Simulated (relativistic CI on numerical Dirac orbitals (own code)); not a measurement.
Hyperfine structure of Th XXII, mass number 229

Computed by Dirac-Coulomb-Breit CI, orbitals from a KLI potential per configuration, model QED (radiative potential, 1s self-energy scaled to tabulated hydrogen-like ionisation energies), unscaled Slater integrals (own radial code, finite nucleus).

Configurations in the expansion (outside the closed core [Kr] 4d10 4f14): 5s2 5p6 5d, 5s2 5p6 5f, 5s2 5p5 5d2, 5s2 5p6 6s, 5s 5p6 5d2, 5s2 5p6 5g, 5s2 5p5 5d 5f, 5s2 5p6 6p, 5s 5p6 5d 5f, 5s2 5p5 5d 5g, 5s2 5p6 6d, 5s2 5p5 5d 6s, 5p6 5d3, 5p5 5d4, 5p5 5d3 5f. Double excitations out of closed p, d and f shells are left out; levels of such configurations are missing from the list, as are those of other unlisted configurations, and high levels can miss mixing partners. These lack a partner that the ground configuration has and come out too high: 5s2 5p5 5d 5g, 5s2 5p5 5d 6s.

Nuclear spin I = 5/2, μ = 0.46 μN, Q = 3.11 b (tables of Stone and Pyykkö). The electronic factors are computed for point nuclear moments, without core polarisation or the Bohr-Weisskopf and QED corrections.

| Level | E (cm⁻¹) | A (MHz) | B (MHz) |
| --- | --- | --- | --- |
| 5s2 5p6 5d 2D_3/2 | 0 | 2074 | 25800 |
| 5s2 5p6 5d 2D_5/2 | 74404 | 800.5 | 28300 |
| 5s2 5p5 5d2 4D°_1/2 | 732472 | 11.22 |  |
| 5s2 5p5 5d2 4G°_9/2 | 809840 | 2307 | -153000 |
| 5s2 5p5 5d2 2H°_11/2 | 827366 | 2167 | -127000 |

Levels with J = 0, under 50 % of one LS term, or S terms without an open s electron are left out. Small factors come from cancelling terms and can be off by tens of per cent or more.

At this charge energies of transitions that change n are usually good to better than 1 %, and those within a shell (Δn = 0) to a few per cent.

Task: Give the hyperfine levels of 5s2 5p6 5d 2D_3/2 relative to its centre of gravity.

Result: With K = F(F + 1) − I(I + 1) − J(J + 1), E = AK/2 + B[¾K(K + 1) − I(I + 1)J(J + 1)]/[2I(2I − 1)J(2J − 1)]: F = 1: 7189, F = 2: -9325, F = 3: -14720, F = 4: 14240 MHz.

LS names give the leading component of a level, which can be under half, so a name can repeat, a term be missing and a line seem to break the LS rules.

The calculation behind this took 3.2 s of wall time on one thread of AMD EPYC 7R43 (Zen 3). The host was shared with other jobs.
